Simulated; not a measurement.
Consider the ligand exchange at the Si–O bond: `BO[SiH2]SC` + HI → `CS[SiH2]I` + `BO`.

Calculated with an electronic-structure code (gas phase, PBE0-D4/def2-TZVP geometries, no zero-point term in ΔE). CCSD(T)/CBS is the MP2 limit (def2-TZVPP, def2-QZVPP) plus CCSD(T) − MP2 in def2-TZVPP, frozen cores. This one scheme is used for every species. DFT in def2-TZVPP. Elements past krypton have def2 core potentials. For I outer-core shells are correlated without core-valence functions, which leaves a few kJ/mol of doubt a bond. Each species was taken in one conformer, which may not be the lowest.

(1) Is it downhill or uphill in electronic energy at CCSD(T)/CBS, and by how much? (An estimate is asked.)

(2) What do these levels give: B2PLYP, PBE0, HF/def2-QZVPP, MP2/def2-QZVPP, HF/CBS(def2), CCSD/CBS(def2)? (Estimate.)

Largest T1 diagnostic among the species: 0.014.

Results:

(1) Computed: Downhill: ΔE = -4.0 kJ/mol.

(2) The calculation gave: B2PLYP 2.5, PBE0 -11.2, HF/def2-QZVPP 15.3, MP2/def2-QZVPP -8.9, HF/CBS(def2) 15.5, CCSD/CBS(def2) -1.4 kJ/mol.

In def2-TZVPP, CCSD(T) changes the Hartree–Fock value by −9.0 kJ/mol (the triples alone add −2.7 kJ/mol) and MP2 changes it by −18.2 kJ/mol.

Wall-clock times of runs on species here (2 to 12 atoms): PBE0-D4/def2-TZVPP single point (4 runs), 0.35 to 6 s each; CCSD(T)/def2-TZVPP single point (4 runs), 0.8 s to 5.4 min each. They ran on 2 to 4 threads of Arm Neoverse N1 (where recorded). Some hosts were shared, so the times are rough. The program was a development build.
